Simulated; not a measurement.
Reaction (redistribution): `[SiH3][Te]CCl` + `[SiH3]N[SiH2]Cl` → `ClC[TeH]` + `[SiH3][SiH2]N[SiH2]Cl`

Isolated molecules relaxed with PBE0-D4/def2-TZVP; ΔE leaves out vibrations. CBS: MP2 limit from def2 TZ/QZ plus the TZ coupled-cluster correction, frozen cores. Functionals use def2-TZVPP. Elements past krypton have def2 core potentials. For Te outer-core shells are correlated without core-valence functions, which leaves a few kJ/mol of doubt a bond. One conformer a species, not always the lowest.

CCSD(T)/CBS gives +62.1 kJ/mol.

(1) Another level gave +57.9 kJ/mol. Which?
A. PBE0-D4/def2-TZVPP
B. PBE-QIDH/def2-TZVPP
C. MP2/def2-TZVPP
D. r2SCAN/def2-TZVPP

Largest T1 diagnostic among the species: 0.011.

## Answers

(1) D. r2SCAN 57.9, PBE-QIDH 62.2, MP2/def2-TZVPP 69.7, PBE0-D4 53.6 kJ/mol.

At CCSD(T), def2-SVP lies −6.2 kJ/mol from the extrapolated value and def2-TZVPP −4.9 kJ/mol. Leaving LDA and LC-ωPBE aside and taking each functional with its dispersion term where it has one, the values, not all of them listed here, spread over 15.6 kJ/mol, from B97M-V to B2PLYP. LDA lies −6.6 kJ/mol from PBE without D4. From PBE to PBE0 (25 % exact exchange), in def2-TZVPP and without D4, ΔE moves by +3.1 kJ/mol.

CCSD(T)/CBS has its own doubt, a few kJ/mol and more with outer-core shells, so smaller differences from it don't rank the levels.

Wall-clock times of runs on species here (6 to 13 atoms): LC-wPBE/def2-TZVPP single point (2 runs), 2.4 to 2.8 s each; CCSD(T)/def2-SVP single point (4 runs), 2.2 to 7 s each; PBE0-D4/def2-TZVP relaxation (4 runs), 20 to 84 s each; PBE0-D4/def2-TZVP vibrational analysis (4 runs), 71 s to 6.3 min each. They ran on 2 to 4 threads of Arm Neoverse V1 (where recorded). Some hosts were shared, so the times are rough. The program was a development build.
